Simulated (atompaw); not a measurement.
# Cutoff test, dysprosium (Dy), PAW (atompaw)

Dy, PAW, made with atompaw 4.2.0.5 (PBE, scalar-relativistic). Core [Kr] 4d10, reference 4f10 5s2 5p6 5d0 6s2 6p0. Waves: 5s (bound): rc 2.25 bohr; 6s (bound): rc 2.65 bohr; 5p (bound): rc 2.45 bohr; 6p (bound, empty): rc 3.00 bohr; 5d (bound, empty): rc 3.00 bohr; 5d channel at 1.25 Ry: rc 3.00 bohr; 4f (bound): rc 0.95 bohr; 4f channel at 0.3 Ry: rc 0.95 bohr. Local part: troulliermartins scheme with l = 4 at 1 Ry, radius 2.00 bohr. Core correction: smooth core density matched at 2.65 bohr. Augmentation charge: sinc compensation charge, radius 2.25 bohr; PAW radius 3.00 bohr; waves and projectors: custom polynom vanderbiltortho.

The pseudo-atom Hamiltonian at the reference potential is diagonalised in spherical Bessel functions j_l(qr) that vanish at 20 bohr, with q² up to the cutoff. All-electron valence levels (Ry): 5s -3.5956, 6s -0.2754, 5p -1.8633, 6p -0.0852, 5d -0.0861, 4f -0.2286.

Problem. How do the lowest levels (Ry) of each channel move with the cutoff, and are there ghosts?

Solution.

| cutoff (Ry) | s #1 | s #2 | p #1 | p #2 | p #3 | d #1 | f #1 | Σ f·Δε (mRy) |
| --- | --- | --- | --- | --- | --- | --- | --- | --- |
| 8 | -3.5846 | -0.2752 | -1.8046 | -0.0851 | 0.0479 | -0.0840 | 0.0947 | 3606.3 |
| 18 | -3.5954 | -0.2754 | -1.8627 | -0.0852 | 0.0479 | -0.0861 | 0.0947 | 3236.2 |
| 35 | -3.5956 | -0.2754 | -1.8633 | -0.0852 | 0.0479 | -0.0861 | 0.0947 | 3232.1 |
| 55 | -3.5956 | -0.2754 | -1.8633 | -0.0852 | 0.0479 | -0.0861 | 0.0946 | 3231.8 |
| 90 | -3.5956 | -0.2754 | -1.8633 | -0.0852 | 0.0479 | -0.0861 | 0.0008 | 2292.8 |
| 140 | -3.5956 | -0.2754 | -1.8633 | -0.0852 | 0.0479 | -0.0861 | -0.2185 | 100.5 |
| 230 | -3.5956 | -0.2754 | -1.8633 | -0.0852 | 0.0479 | -0.0861 | -0.2278 | 7.4 |
| 400 | -3.5956 | -0.2754 | -1.8633 | -0.0852 | 0.0479 | -0.0861 | -0.2285 | 0.0 |

Result: no extra level below or beside the all-electron valence levels (s, p, d, f tested); 10 mRy is reached at 230 Ry and 1 mRy at over 300 Ry.

Run time: the atompaw run behind this took 54 s (wall time) on one thread (processor not recorded).
